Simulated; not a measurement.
`O[SiH2][O][AlH2]` + `C=C[SiH2]Br` → `O[SiH2][SiH2]Br` + `C=C[O][AlH2]`  (redistribution)

Isolated molecules relaxed with PBE0-D4/def2-TZVP; ΔE leaves out vibrations. CCSD(T)/CBS adds triple-zeta CCSD(T) − MP2 to the extrapolated MP2 energy (def2 sets, frozen cores). For Br outer-core shells are correlated without core-valence functions, which leaves a few kJ/mol of doubt a bond. Scalar relativity is left out up to krypton. One conformer a species, not always the lowest.

| species | CCSD(T)/CBS(def2) energy (Eh) |
| --- | --- |
| `O[SiH2][O][AlH2]` | -684.59104 |
| `C=C[SiH2]Br` | -2941.53535 |
| `O[SiH2][SiH2]Br` | -3229.74135 |
| `C=C[O][AlH2]` | -396.30521 |

(1) Work out ΔE.

(2) What do rigid-rotor, harmonic-oscillator terms from PBE0-D4/def2-TZVP frequencies (298.15 K, 1 bar) make of the CCSD(T)/CBS value? (Best estimate.)

Largest T1 diagnostic among the species: 0.013.

Results:

(1) ΔE = (-3229.74135) + (-396.30521) − (-684.59104) − (-2941.53535) = 0.07983 Eh = +2.17 eV.

(2) The program gave: ΔZPE = -0.02 eV, ΔH = +2.15 eV, ΔS = -13 J/(mol·K), ΔG = +2.20 eV. Modes under 50 cm⁻¹ make the entropy rough.

Leaving LDA and LC-ωPBE aside and taking each functional with its dispersion term where it has one, the values, not all of them listed here, spread over 0.43 eV, from PBE-D4 to BHLYP-D4. LDA lies −0.04 eV from PBE without D4. From BLYP to BHLYP (50 % exact exchange), in def2-TZVPP and without D4, ΔE moves by +0.26 eV. At CCSD(T), def2-SVP lies −0.26 eV from the extrapolated value and def2-TZVPP −0.02 eV.

Wall-clock times of runs on species here (9 atoms): PBE-D4/def2-TZVPP single point (4 runs), 1.8 to 3.2 s each; BHLYP-D4/def2-TZVPP single point (4 runs), 2.1 to 3.6 s each; PBE0-D4/def2-TZVP relaxation (4 runs), 18 to 75 s each; PBE0-D4/def2-TZVP vibrational analysis (4 runs), 88 s to 2.1 min each. They ran on 2 to 4 threads of Arm Neoverse V1 or Intel Xeon at 2.6 GHz (where recorded). Some hosts were shared with other jobs. The program was a development build.
